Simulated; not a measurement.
Basis-set extrapolation for C$_{6}$H$_{12}$O (`C=COCCCC`) (PBE0-D4/def2-TZVP geometry, frozen core). Multiplicity 1, RHF reference.

|  | def2-TZVPP | def2-QZVPP |
| --- | --- | --- |
| HF | -309.147728 | -309.162221 |
| MP2 correlation | -1.260268 | -1.343528 |
| CCSD(T) correlation | -1.377115 | not run |

Energies in hartree. Use E(X) = E(∞) + A·exp(−7.88·√X) for Hartree–Fock and E(X) = E(∞) + B·X^(−2.97) for correlation, with X = 3 and 4, and add CCSD(T) minus MP2 of the smaller set to the MP2 limit.

Task: What is the CCSD(T) energy at the basis-set limit?

Result: HF limit: -309.162221 + (-0.014493) × 0.13774 = -309.16422. MP2 limit: -1.343528 + (-0.083260) × 0.74074 = -1.40520. Higher-order term: -1.377115 − (-1.260268) = -0.11685. Total: -310.68627 hartree, 4.39 eV below CCSD(T)/def2-TZVPP.

Wall times of runs on this molecule (19 atoms): PBE0-D4/def2-TZVPP single point, 3.9 s; CCSD(T)/def2-TZVPP single point, 31 s. They ran on one NVIDIA H100 GPU, with 2 threads of AMD EPYC 7R13. The hosts and some GPUs were shared, and the program was a development build.
